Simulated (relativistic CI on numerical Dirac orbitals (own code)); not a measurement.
# What each ingredient does to the levels of Mc LXXXI

Base calculation: Dirac-Coulomb-Breit CI, KLI orbitals optimised for each configuration, model QED (radiative potential, 1s self-energy scaled to tabulated hydrogen-like ionisation energies up to Z = 110 and extrapolated), unscaled Slater integrals.

Configuration list (outside the closed core [Ar] 3d10): 4s2 4p5, 4s2 4p4 4d, 4s 4p6, 4s2 4p4 4f, 4s 4p5 4d, 4s 4p5 4f, 4s2 4p3 4d 4f, 4s 4p4 4d2, 4p6 4d, 4p6 4f, 4p5 4d2, 4p4 4d3, 4p4 4d2 4f. Double excitations out of closed p, d and f shells are left out; levels of such configurations are missing from the list, as are those of other unlisted configurations, and high levels can miss mixing partners.

Variants: (1) Breit term removed; (2) one mean potential for all configurations. Shifts of the energy above 4s2 4p5 2P°_3/2, in eV, for the lowest level and the first level of each name with at least 55 % of one term (blank where a level changes its place among those of its configuration and J or its character, or is not in the variant):

```
              Level     Base    Δ(1)   Δ(2)
    4s2 4p5 2P°_3/2     0.00    0.00   0.00
  4s2 4p4 4d 4F_9/2   496.07   +4.72  -0.40
  4s2 4p4 4d 2P_1/2   505.44   +4.26  -0.40
  4s2 4p4 4d 2D_5/2   520.97   +4.07  -0.40
 4s2 4p4 4f 4D°_1/2   861.78   +5.60  -0.86
4s2 4p4 4f 4G°_11/2   920.59   +8.16  -0.87
 4s2 4p4 4f 2F°_7/2   930.72   +7.64  -0.88
    4s2 4p5 2P°_1/2  1101.22  +10.77  -0.02
      4s 4p6 2S_1/2  1333.40   +4.56  -0.16
```

At this charge energies of transitions that change n are usually good to better than 1 %, and those within a shell (Δn = 0) to a few per cent.

Ionisation energy from the two ground configurations alone: base 6867.6 eV; Breit term removed 6876.98 eV.

LS names give the leading component of a level, which can be under half, so a name can repeat, a term be missing and a line seem to break the LS rules.

Timing: 3 timed runs behind this took 1.1 to 1.3 s of wall time each, on one thread of Arm Neoverse V2. The hosts were shared, so the times are rough.
